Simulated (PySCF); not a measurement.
(E)-1-bromo-2-chloro-1-fluoroethene (C2HBrClF), SMILES F/C(Br)=C\Cl. Heavy atoms are numbered as in [F:1]/[C:2]([Br:3])=[CH:4]\[Cl:5]. Hydrogens are named by the atom that carries them.

Geometry: ωB97X-D3(BJ)/def2-SVP.

All values below come from CAM-B3LYP/def2-TZVP run with PySCF.

ESP charges are fitted to the potential on shells at 1.4 to 2.0 van der Waals radii. Atomic charges (e), one atom of each kind:

```csv
atom,meta-Löwdin,ESP fit,Mulliken,IAO,Löwdin
F1,[?],-0.09,-0.15,-0.24,0.22
C2,[?],0.18,0.15,0.21,-0.63
Br3,0.02,-0.02,0.01,0.07,0.39
C4 (CH),[?],-0.25,-0.13,-0.23,-0.51
Cl5,-0.01,-0.01,-0.05,0.01,0.39
H on C4,0.16,0.20,0.17,0.19,0.14
```

### Question
Complete the blanks. (An estimate is asked for; the answer gives what the named calculation found.)

### Answer

- F1, meta-Löwdin: -0.23
- C2, meta-Löwdin: 0.24
- C4 (CH), meta-Löwdin: -0.18

### Question
Give the Mayer and Wiberg (Löwdin basis) orders of the bonds. (Estimate from the structure and the level; the computed values follow.)

### Answer

| bond | Mayer | Wiberg |
|---|---|---|
| F1–C2 | 1.11 | 1.81 |
| C2–Br3 | 1.18 | 1.66 |
| C2–C4 | 1.80 | 2.07 |
| C4–Cl5 | 1.14 | 1.74 |
